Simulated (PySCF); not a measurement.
# Shifts of the heteroatoms

Atoms are numbered as in `[CH2:1]=[C:2]([F:3])[Si@@H:4]1[CH2:5][C@@H:6]1[N:7]([CH3:8])[SiH3:9]`. Each H is labelled by its parent atom. Ha(C5) is cis to C2 on the ring; Ha(C1) is cis to F3; Hb(C5) is trans to C2 on the ring; Hb(C1) is trans to F3.

[PySCF 2.14: shieldings: GIAO PBE0/pcSseg-1; GFN2-xTB geometry; relativity neglected; one averaged value for each set of equivalent atoms; one conformer; in vacuum]

(1) What are the ¹⁹F shifts?

(2) What are the ²⁹Si shifts?

(3) Predict the ¹⁵N NMR data.

Results:

(1) 
```
atoms       environment  σ (ppm)  δ (ppm)
   F3  vinylic fluorine    264.3    -92.5
```

Shieldings were converted by a linear fit to measured shifts: ¹⁹F (scatter 6.0 ppm rms, 7.0 ppm with the 5 outliers that the fit left out vs CFCl3, solution or neat liquid, with a term for F on sp3 carbon). A few per cent of atoms miss by over 2 rms, more outside the fitted compound classes.

On a 300 MHz spectrometer ¹⁹F resonates near 282.3 MHz, so 1 ppm is 282.3 Hz.

(2) 
```csv
atoms,environment,σ (ppm),δ (ppm)
Si9,"silicon bonded to N, 3 H",402.2,-50.7
Si4,"silicon bonded to 3 C, H, in a 3-membered ring",487.5,-120.8
```

Shieldings were converted by a linear fit to measured shifts: ²⁹Si (scatter 8.9 ppm rms, 25.8 ppm with the 6 outliers that the fit left out vs TMS, solution or neat liquid). A few per cent of atoms miss by over 2 rms, more outside the fitted compound classes.

On a 400 MHz spectrometer ²⁹Si resonates near 79.5 MHz, so 1 ppm is 79.5 Hz.

(3) 
```tsv
atoms	environment	σ (ppm)	δ (ppm)
N7	nitrogen bonded to 2 C, Si	258.2	-386.0
```

Shieldings were converted by a linear fit to measured shifts: ¹⁵N: δ = -148.07 − 0.921σ (rms 6.3 ppm, 71 shifts vs CH3NO2, solution or neat liquid). A few per cent of atoms miss by over 2 rms, more outside the fitted compound classes.

On a 500 MHz spectrometer ¹⁵N resonates near 50.7 MHz, so 1 ppm is 50.7 Hz.

Cost: the PBE0/pcSseg-1 NMR shielding run behind this (21 atoms in its input) took 71 s of wall time on one thread of AMD EPYC 7R43, with a peak memory of 1 GiB. The host was shared, so the time is rough.
